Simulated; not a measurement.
Results of a calculation; reference values are marked as such.
How relativity changes the ionisation of neutral nobelium ([Rn] 5f14 7s2) to No+ ([Rn] 5f14 7s1). Spin-unpolarised spherical Kohn-Sham, PBE, point nucleus unless stated (finite: rms radius 5.8989 fm), a radial shooting solver on a logarithmic mesh with Libxc functionals. A level marked "c x" has the speed of light scaled by that factor.

[
 {"level": "non-rel.", "E(No) (hartree)": "-32794.5848", "E(No+) (hartree)": "-32794.3779", "IE (eV)": "5.628", "HOMO": "7s", "<r> HOMO (bohr)": "4.564"},
 {"level": "scalar-rel.", "E(No) (hartree)": "-36592.4932", "E(No+) (hartree)": "-36592.2402", "IE (eV)": "6.885", "HOMO": "7s", "<r> HOMO (bohr)": "3.762"},
 {"level": "scalar-rel., finite nucleus", "E(No) (hartree)": "-36541.6537", "E(No+) (hartree)": "-36541.4015", "IE (eV)": "6.864", "HOMO": "7s", "<r> HOMO (bohr)": "3.772"},
 {"level": "Dirac", "E(No) (hartree)": "-36812.0660", "E(No+) (hartree)": "-36811.8120", "IE (eV)": "6.913", "HOMO": "7s1/2", "<r> HOMO (bohr)": "3.759"},
 {"level": "Dirac, finite nucleus", "E(No) (hartree)": "-36759.7157", "E(No+) (hartree)": "-36759.4625", "IE (eV)": "6.892", "HOMO": "7s1/2", "<r> HOMO (bohr)": "3.768"},
 {"level": "Dirac, c x 5", "E(No) (hartree)": "-32910.9398", "E(No+) (hartree)": "-32910.7319", "IE (eV)": "5.656", "HOMO": "7s1/2", "<r> HOMO (bohr)": "4.541"},
 {"level": "Dirac, c x 10", "E(No) (hartree)": "-32823.4522", "E(No+) (hartree)": "-32823.2451", "IE (eV)": "5.635", "HOMO": "7s1/2", "<r> HOMO (bohr)": "4.558"},
 {"level": "Dirac, c x 100", "E(No) (hartree)": "-32794.8727", "E(No+) (hartree)": "-32794.6659", "IE (eV)": "5.629", "HOMO": "7s1/2", "<r> HOMO (bohr)": "4.564"}
]

NIST Atomic Spectra Database: 6.626 eV (measured). The relativistic part of the total energy of No is -3965 hartree (Dirac, finite nucleus), 12 % of the non-relativistic value. Spin polarisation and multiplet splitting of open shells are left out at every level.

Beside tabulated values, note that relativity, absent from the non-relativistic runs, is large for the heavy elements, and spin-unpolarised runs miss the spin-polarisation part of the exchange energy of open shells, and scalar-relativistic runs lack spin-orbit coupling.

Timing: 16 timed runs behind this needed 0.16 to 0.29 s of wall time each (median 0.24 s), on one thread (processor not recorded).
